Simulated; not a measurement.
Q: The mean radii <r> (bohr) of the occupied orbitals of an atom or ion are listed with their occupations. All-electron calculation, scalar-relativistic Kohn-Sham, PBEsol, spin-polarised, spherical densities, point nucleus. Program: a radial shooting solver on a logarithmic mesh with Libxc functionals.

orbital  occ.      <r>
1s down     1  0.01100
1s up       1  0.01100
2s up       1  0.04619
2s down     1  0.04619
2p up       3  0.04521
2p down     3  0.04521
3s up       1   0.1199
3s down     1   0.1199
3p up       3   0.1279
3p down     3   0.1279
3d up       5   0.1173
3d down     5   0.1173
4s up       1   0.2567
4s down     1   0.2567
4p up       3   0.2836
4p down     3   0.2836
4d up       5   0.2928
4d down     5   0.2928
4f up       7   0.2806
4f down     7   0.2805
5s up       1   0.5138
5s down     1   0.5135
5p up       3   0.5882
5p down     3   0.5879
5d up       5   0.6708
5d down     5   0.6704
6s up       1    1.087
6s down     1    1.084
6p up       3    1.363
6p down     3    1.358
5f up       7   0.8646
5f down     5   0.8613
7s up       1    2.707
6d up       4    2.051
7s down     1    2.821

Name the element and its charge. Open shells, if any, are filled with parallel spins first.

A: Z = 105, dubnium, charge +1: Db+ in [Rn] 5f12 6d4 7s2. The 1s radius gives Z: for a bare nucleus <r> = (2 gamma + 1)/(2Z) with gamma = sqrt(1 - (Z/c)^2), 0.01088 bohr for Z = 105, and screening makes it slightly larger (0.01100 here). The occupations add up to 104, and the charge is Z minus that.

Time and hardware: the run behind this needed 0.4 s of wall time on one thread of Arm Neoverse V2. The host was shared with other jobs, which can slow a run.
